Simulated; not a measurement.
Two structures of CH$_{10}$FNSi, singlet, reached by relaxing down either side of one saddle point (PBE0-D4/def2-TZVP). Energies are electronic, without zero-point energy. Basis: def2-TZVPP and def2-QZVPP; cores frozen in the correlated methods. Extrapolation: Hartree–Fock as exp(−7.88 √X), correlation as X^−2.97. First:

Si1  (-1.367, -0.694, 0.376)
C2  (-1.089, 0.400, 1.856)
H3  (-0.232, -1.645, 0.184)
H4  (-2.603, -1.516, 0.508)
H5  (-1.486, 0.098, -0.880)
H6  (1.646, 0.942, -0.571)
F7  (1.591, 1.518, 0.207)
H8  (2.600, -0.363, -2.088)
N9  (1.667, -0.066, -1.830)
H10  (-0.178, 0.983, 1.706)
H11  (-0.985, -0.196, 2.766)
H12  (-1.928, 1.086, 1.991)
H13  (1.133, -0.891, -1.578)
H14  (1.231, 0.344, -2.647)
(Å)

Second:

| atom | x (Å) | y (Å) | z (Å) |
| --- | --- | --- | --- |
| Si1 | -1.7831 | -0.1431 | -1.1769 |
| C2 | 0.8163 | 0.1312 | 2.2503 |
| H3 | -1.4942 | -0.1393 | -2.6275 |
| H4 | -1.2977 | -1.3520 | -0.4761 |
| H5 | -3.2658 | -0.1047 | -1.0184 |
| H6 | 1.2390 | 0.8174 | -1.7971 |
| F7 | -1.3043 | 1.2131 | -0.4570 |
| H8 | 0.6106 | -0.9033 | 1.9742 |
| N9 | 0.9936 | -0.0738 | -1.3835 |
| H10 | 1.8640 | 0.3637 | 2.0544 |
| H11 | 0.6179 | 0.2641 | 3.3134 |
| H12 | 0.1736 | 0.7960 | 1.6739 |
| H13 | 1.4827 | -0.7975 | -1.8955 |
| H14 | 1.3474 | -0.0721 | -0.4343 |

Problem. Which bonds change from the first to the second?

Solution. CH₆Si ([CH3][SiH3]) + NH₃ + HF → SiH₃F ([F][SiH3]) + CH₄ + NH₃; bonds formed: Si1–F7, C2–H8, H6–N9; bonds broken: Si1–C2, H6–F7, H8–N9.

Problem. Give the saddle point's structure and its height above each. (To be estimated.)

Solution. By the calculation: 1.821 eV above the first and 2.730 eV above the second (CCSD(T) at an estimated basis limit (MP2 extrapolated from triple and quadruple zeta, plus CCSD(T) − MP2 in triple zeta)).
Si1  (-1.392, -0.037, -0.171)
C2  (0.074, 0.088, 1.318)
H3  (-1.123, -0.761, -1.464)
H4  (-1.772, -1.293, 0.610)
H5  (-2.700, 0.663, 0.005)
H6  (1.093, 0.640, -1.477)
F7  (-0.670, 1.404, -0.790)
H8  (0.740, -0.138, 0.048)
N9  (1.505, -0.143, -0.968)
H10  (0.853, 0.845, 1.475)
H11  (0.301, -0.834, 1.854)
H12  (-0.791, 0.528, 1.839)
H13  (1.398, -0.990, -1.514)
H14  (2.483, 0.027, -0.765)
(Å)

T1 diagnostic: at most 0.011.

Labels in which every atom is bracketed show which atoms are joined, not bond orders.

For scale, one of the runs: CCSD(T)/def2-TZVPP, 275 basis functions, launched by `dft run in.yaml --threads 8 --pin off --events-out ev --progress --plain --max-ram 19148MiB`. The run took 65 s on 8 CPU threads of an Intel Xeon Platinum 8375C (shared host), with 7.6 GiB of host memory at its peak.
